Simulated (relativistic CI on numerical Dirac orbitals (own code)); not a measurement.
Radial Dirac CI calculation of Mn.

Command:

```sh
python run_levels.py task.json out
```

Input:

```
atom Mn  Z=25  charge=0  electrons=25
nucleus A=55  rms_radius_fm=3.7057
hamiltonian dirac-coulomb  breit=on  qed=on  c_scale=0.8
orbitals kli  potential=per-configuration
slater_scale 1
correlation none
mixing on
grid step=0.0125 r_max=149
scf mixing=0.4 start=green max_iterations=150 tolerance=2e-08 node_fill=0.05
configurations
  [Ar] 3d5 4s2
  [Ar] 3d6 4s
  [Ar] 3d7
end
```

Output:

```
SCF 1: [Ar] 3d5 4s2
 iter      energy (Ha)   residual   last orbital (Ha)
    1     -1161.268793   4.74e-01     -0.30671
    2     -1161.648092   2.08e-01     -0.26754
    3     -1161.727914   9.95e-02     -0.26490
    4     -1161.747258   6.67e-03     -0.25684
    5     -1161.747655   1.31e-03     -0.25503
    6     -1161.747542   8.27e-04     -0.25493
    7     -1161.747593   9.01e-05     -0.25523
    8     -1161.747590   1.24e-05     -0.25521
    9     -1161.747591   1.32e-06     -0.25520
   10     -1161.747591   3.18e-08     -0.25520
   11     -1161.747591   2.43e-09     -0.25520
SCF 2: [Ar] 3d6 4s
 iter      energy (Ha)   residual   last orbital (Ha)
    1     -1160.952379   5.67e-01     -0.30671
    2     -1161.553843   2.11e-01     -0.24090
    3     -1161.672472   1.40e-01     -0.27543
    4     -1161.670631   1.43e-01     -0.27430
    5     -1161.708161   8.40e-03     -0.33164
    6     -1161.708301   5.84e-03     -0.33417
    7     -1161.708302   6.14e-03     -0.33365
    8     -1161.708346   4.29e-04     -0.34234
    9     -1161.708355   4.41e-04     -0.34217
   10     -1161.708390   6.07e-05     -0.34224
   11     -1161.708397   3.47e-05     -0.34226
   12     -1161.708395   3.07e-06     -0.34226
   13     -1161.708395   3.93e-07     -0.34226
   14     -1161.708395   1.55e-07     -0.34226
   15     -1161.708395   5.29e-09     -0.34226
SCF 3: [Ar] 3d7
 iter      energy (Ha)   residual   last orbital (Ha)
    1     -1160.305209   6.65e-01     -0.45516
    2     -1160.958775   3.72e-01     -0.11570
    3     -1161.480495   1.80e-01     -0.26495
    4     -1161.562403   3.74e-02     -0.20721
    5     -1161.565074   1.92e-02     -0.20270
    6     -1161.564935   1.50e-03     -0.19676
    7     -1161.564771   2.88e-03     -0.19520
    8     -1161.564931   5.34e-04     -0.19607
    9     -1161.564969   5.84e-05     -0.19627
   10     -1161.564966   8.66e-06     -0.19623
   11     -1161.564966   1.04e-06     -0.19624
   12     -1161.564966   7.15e-08     -0.19624
   13     -1161.564966   2.41e-08     -0.19624
   14     -1161.564966   4.51e-10     -0.19624
orbital energies (Ha): 2p1/2 -23.7129  2p3/2 -23.1081  3s -3.2921  3p1/2 -2.1594  3p3/2 -2.0871  3d3/2 -0.3375  3d5/2 -0.3307  4s -0.2552
configuration averages (Ha): Dirac-Coulomb, Breit, QED
  3d5 4s2                      -1161.747591    0.642561    0.296779
  3d6 4s                       -1161.708395    0.641955    0.296603
  3d7                          -1161.564966    0.641503    0.296469
levels: no., configuration, term, J, E (cm-1), weight
   1 3d5 4s2                6S   5/2              0.0  1.00
   2 3d6 4s                 6D   9/2          26555.7  1.00
   3 3d6 4s                 6D   7/2          26915.7  1.00
   4 3d6 4s                 6D   5/2          27180.6  1.00
   5 3d6 4s                 6D   3/2          27363.3  1.00
   6 3d6 4s                 6D   1/2          27470.6  1.00
   7 3d5 4s2                4G   11/2         29087.4  0.99
   8 3d5 4s2                4G   5/2          29089.5  0.99
   9 3d5 4s2                4G   7/2          29108.0  0.99
  10 3d5 4s2                4G   9/2          29112.4  0.99
  11 3d5 4s2                4P   5/2          32912.7  0.90
  12 3d5 4s2                4P   3/2          32997.1  0.92
  13 3d5 4s2                4P   1/2          33090.7  0.96
  14 3d5 4s2                4D   7/2          35141.4  0.71
lowest total energy -1161.033980 Ha
end: converged
```

Against the reference input this run has: speed of light × 0.8. The reference run ends at -1156.849367 Ha with Breit and QED terms. With a changed speed of light or nuclear radius the levels are not those of the real ion, and the QED model is not rescaled.

With so few configurations and no correlation, terms lie too far apart (by 10 to 50 % or more near neutrality), their order can be wrong, and levels of other configurations are missing. Terms and fine structure of an open d or f shell near neutrality can be off by tens of per cent either way.
